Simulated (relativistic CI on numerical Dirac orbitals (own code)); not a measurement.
Calculated levels, Lv⁶⁵⁺

These numbers are calculated, not measured: Dirac-Coulomb-Breit CI, KLI orbitals optimised for each configuration, a model potential for QED, unscaled Slater integrals (own radial code, finite nucleus).

Configuration list (outside the closed core [Ar] 3d10): 4s2 4p6 4d10 4f5, 4s2 4p6 4d9 4f6, 4s2 4p6 4d10 4f4 5s, 4s2 4p5 4d10 4f6, 4s2 4p6 4d10 4f3 5s2, 4s2 4p6 4d10 4f4 5p, 4s2 4p6 4d10 4f3 5s 5p, 4s 4p6 4d10 4f6, 4s2 4p6 4d9 4f4 5s2, 4s2 4p6 4d10 4f3 5s 5d, 4s2 4p6 4d10 4f3 5p2, 4s2 4p5 4d10 4f4 5s2, 4p6 4d10 4f7. Levels of other configurations are missing.

The lowest level is 4s2 4p6 4d10 4f5 4G°_5/2, with 33 % of that term; Hund's rules for 4s2 4p6 4d10 4f5 give 6H° with J = 5/2, of which the calculation keeps J, while another term leads.

| No. | Configuration | Term | J | E (eV) | % | Next component (%) | Lifetime (s) |
| --- | --- | --- | --- | --- | --- | --- | --- |
| 1 | 4s2 4p6 4d10 4f5 | 4G° | 5/2 | 0.000 | 33 | 24 2F° |  |
| 2 | 4s2 4p6 4d10 4f5 | 4G° | 7/2 | 46.301 | 41 | 33 6H° | 5.52e-07 |
| 3 | 4s2 4p6 4d10 4f5 | 6H° | 5/2 | 48.221 | 29 | 15 4G° | 6.47e-07 |
| 4 | 4s2 4p6 4d10 4f5 | 4F° | 3/2 | 49.396 | 39 | 26 6F° | 1.06e-06 |
| 5 | 4s2 4p6 4d10 4f5 | 2L° | 15/2 | 52.307 | 31 | 24 2K° |  |
| 6 | 4s2 4p6 4d10 4f5 | 4D° | 1/2 | 52.383 | 37 | 35 2P° | 1.27e-03 |
| 7 | 4s2 4p6 4d10 4f5 | 2H° | 9/2 | 54.714 | 26 | 17 4I° | 2.05e-04 |
| 8 | 4s2 4p6 4d10 4f5 | 2I° | 11/2 | 56.371 | 23 | 18 4I° | 3.62e-02 |
| 9 | 4s2 4p6 4d10 4f5 | 2K° | 13/2 | 57.251 | 25 | 20 4L° | 2.14e-03 |
| 10 | 4s2 4p6 4d10 4f5 | 2G° | 7/2 | 60.812 | 23 | 14 4G° | 2.07e-05 |
| 11 | 4s2 4p6 4d10 4f5 | 2H° | 9/2 | 64.346 | 21 | 18 2G° | 1.51e-04 |
| 12 | 4s2 4p6 4d10 4f5 | 2D° | 5/2 | 66.799 | 21 | 20 2F° | 7.43e-06 |
| 13 | 4s2 4p6 4d10 4f5 | 2H° | 11/2 | 68.875 | 25 | 22 2I° | 2.10e-04 |
| 14 | 4s2 4p6 4d10 4f5 | 4P° | 3/2 | 69.874 | 25 | 22 2P° | 3.79e-05 |
| 15 | 4s2 4p6 4d10 4f5 | 2F° | 7/2 | 85.627 | 26 | 25 4D° | 1.70e-05 |
| 16 | 4s2 4p6 4d10 4f5 | 6H° | 9/2 | 96.790 | 43 | 23 4G° | 3.13e-07 |
| 17 | 4s2 4p6 4d10 4f5 | 6F° | 5/2 | 98.943 | 35 | 25 2F° | 3.01e-07 |
| 18 | 4s2 4p6 4d10 4f5 | 4M° | 15/2 | 99.626 | 36 | 32 4I° | 6.27e-07 |
| 19 | 4s2 4p6 4d10 4f5 | 6F° | 7/2 | 99.876 | 23 | 21 6H° | 3.73e-07 |
| 20 | 4s2 4p6 4d10 4f5 | 4F° | 3/2 | 100.869 | 43 | 30 6F° | 4.50e-07 |
| 21 | 4s2 4p6 4d10 4f5 | 6H° | 11/2 | 101.008 | 37 | 20 4K° | 6.04e-07 |
| 22 | 4s2 4p6 4d10 4f5 | 6F° | 1/2 | 101.069 | 47 | 45 2P° | 4.28e-07 |
| 23 | 4s2 4p6 4d10 4f5 | 4M° | 17/2 | 101.775 | 50 | 21 2L° | 9.15e-07 |
| 24 | 4s2 4p6 4d10 4f5 | 4L° | 13/2 | 101.979 | 29 | 24 6H° | 6.80e-07 |
| 25 | 4s2 4p6 4d10 4f5 | 4F° | 5/2 | 103.936 | 21 | 19 4P° | 4.71e-07 |
| 26 | 4s2 4p6 4d10 4f5 | 4G° | 7/2 | 105.659 | 36 | 17 4H° | 8.60e-07 |
| 27 | 4s2 4p6 4d10 4f5 | 4I° | 9/2 | 105.996 | 25 | 22 6F° | 7.80e-07 |
| 28 | 4s2 4p6 4d10 4f5 | 2N° | 21/2 | 106.231 | 46 | 37 2O° |  |
| 29 | 4s2 4p6 4d10 4f5 | 2N° | 19/2 | 106.654 | 39 | 25 2M° | 1.30e-03 |
| 30 | 4s2 4p6 4d10 4f5 | 4L° | 15/2 | 106.689 | 45 | 22 4K° | 1.39e-06 |

Energies count from the lowest computed level; ° marks odd parity; lifetimes are radiative, by E1, M1, E2, M2 decay to levels of this space only; some are left blank where a channel outside the calculation adds to the decay or the decay crosses a small, uncertain gap.

The mean weight of the leading LS term, summed over parents, in these 30 levels is 33 %, and that of the leading jj configuration (from the same eigenvectors) 97 %, so jj coupling describes them better and the LS labels are nominal.

At this charge energies of transitions that change n are usually good to better than 1 %, and those within a shell (Δn = 0) to a few per cent.

LS names give the leading component of a level, which can be under half, so a name can repeat, a term be missing and a line seem to break the LS rules.

The run behind this took 9.5 s (wall time) on one thread (processor not recorded).
